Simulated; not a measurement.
A set of 12 reactions (ligand exchange), with CCSD(T)/CBS values in kJ/mol:

```json
{"reaction": "`C[CH2][SnH2][F]` + `[AsH3]` → `[F][SnH2][AsH2]` + `CC`", "ΔE": "-75.1"}
{"reaction": "`[NH]=[Ta]([NH2])([F])[F]` + NH₃ → `[NH]=[Ta]([NH2])([NH2])[F]` + H–F", "ΔE": "80.1"}
{"reaction": "`[OH][AlH][SiH2][SeH]` + PH₃ → `[OH][AlH][SiH2]P` + H₂Se", "ΔE": "41.9"}
{"reaction": "`FC(F)(F)[O][SnH3]` + CH₃SH → `C[S][SnH3]` + `OC(F)(F)F`", "ΔE": "-14.5"}
{"reaction": "`B[SiH2]C(=N)O` + `C=N` → `B[SiH2]N=C` + `N=CO`", "ΔE": "-57.5"}
{"reaction": "`C[N](C)[In]([NH2])[NH2]` + H₂S → `[NH2][In]([NH2])[SH]` + `CNC`", "ΔE": "-87.2"}
{"reaction": "`[CH3][AlH][O][SiH2]C` + `BN[SiH](C)C` → `BN([SiH2]C)[SiH](C)C` + `[CH3][AlH][OH]`", "ΔE": "63.8"}
{"reaction": "`[CH3][In]([NH2])[Br]` + `O[SiH3]` → `[CH3][In]([NH2])[O][SiH3]` + HBr", "ΔE": "86.5"}
{"reaction": "`C=C[SiH2]O` + `[AsH3]` → `C=C[SiH2][AsH2]` + H₂O", "ΔE": "54.5"}
{"reaction": "`C[NH][GeH3]` + H₂Te → `[GeH3][TeH]` + CH₃NH₂", "ΔE": "-67.0"}
{"reaction": "`O=C[SiH2]O[SiH3]` + `O[SiH3]` → `[SiH3]O[SiH2]O[SiH3]` + `C=O`", "ΔE": "-142.6"}
{"reaction": "`[SiH3][SiH2]S` + `BNC` → `BN(C)[SiH2][SiH3]` + H₂S", "ΔE": "19.5"}
```

Gas-phase electronic energies from the program, PBE0-D4/def2-TZVP geometries. CCSD(T)/CBS is the MP2 limit (def2-TZVPP, def2-QZVPP) plus CCSD(T) − MP2 in def2-TZVPP, frozen cores. This one scheme is used for every species. DFT in def2-TZVPP. B3LYP here is the variant with VWN-RPA as its local correlation; programs differ in this. def2 core potentials past Kr. For As, Br, Ge, In, Se, Sn, Ta, Te outer-core shells are correlated without core-valence functions, which leaves a few kJ/mol of doubt a bond. Scalar relativity is left out up to krypton. One conformer a species, not always the lowest.

Give the mean, mean absolute and largest difference (level minus CCSD(T)/CBS, kJ/mol) for: r2SCAN-D4, PBE0-D4, ωB97M-V, B2PLYP, r2SCAN, PBE0, B3LYP, HF/def2-TZVPP, SCS-MP2/def2-TZVPP, CCSD/def2-TZVPP, CCSD(T)/def2-TZVPP, SCS-MP2/def2-QZVPP, HF/CBS(def2), CCSD/CBS(def2). (An estimate is asked.)

The calculation gave: 
```tsv
level	mean	mean absolute	largest
r2SCAN-D4	1.4	5.7	16.5
PBE0-D4	-1.1	7.1	-13.1
ωB97M-V	2.1	3.9	12.2
B2PLYP	2.2	5.4	12.5
r2SCAN	1.9	6.6	17.6
PBE0	0.2	8.7	-17.5
B3LYP	3.2	8.7	17.8
HF/def2-TZVPP	3.7	15.2	28.1
SCS-MP2/def2-TZVPP	1.4	4.0	9.0
CCSD/def2-TZVPP	1.7	3.8	8.2
CCSD(T)/def2-TZVPP	1.2	2.6	6.7
SCS-MP2/def2-QZVPP	0.7	3.1	7.1
HF/CBS(def2)	3.5	15.4	29.1
CCSD/CBS(def2)	0.5	2.1	4.4
```

The largest T1 diagnostic in the set is 0.018, for `[NH]=[Ta]([NH2])([F])[F]` (customary mark 0.02).

CCSD(T)/CBS is a level of theory with its own doubt, and the functionals carry their triple-zeta basis error, so these figures describe this set and don't rank the functionals.

Wall-clock times of runs on species here (2 to 21 atoms): PBE0-D4/def2-TZVPP single point (45 runs), 0.15 to 9 s each on 2 to 4 threads, plus one NVIDIA H100 GPU for 3 of the runs; wB97M-V/def2-TZVPP single point (45 runs), 0.55 to 24 s each on 2 to 4 threads, plus one NVIDIA H100 GPU for 3 of the runs; PBE0-D4/def2-TZVP relaxation (45 runs), 0.6 s to 2.6 min each on 2 to 4 threads, plus one NVIDIA H100 GPU for 3 of the runs; PBE0-D4/def2-TZVP vibrational analysis (40 runs), 0.8 s to 4.5 min each on 2 to 4 threads, plus one NVIDIA H100 GPU for 2 of the runs. They ran on various AMD EPYC, Arm Neoverse and Intel Xeon processors (where recorded). Some hosts and some GPUs were shared with other jobs. The program was a development build.
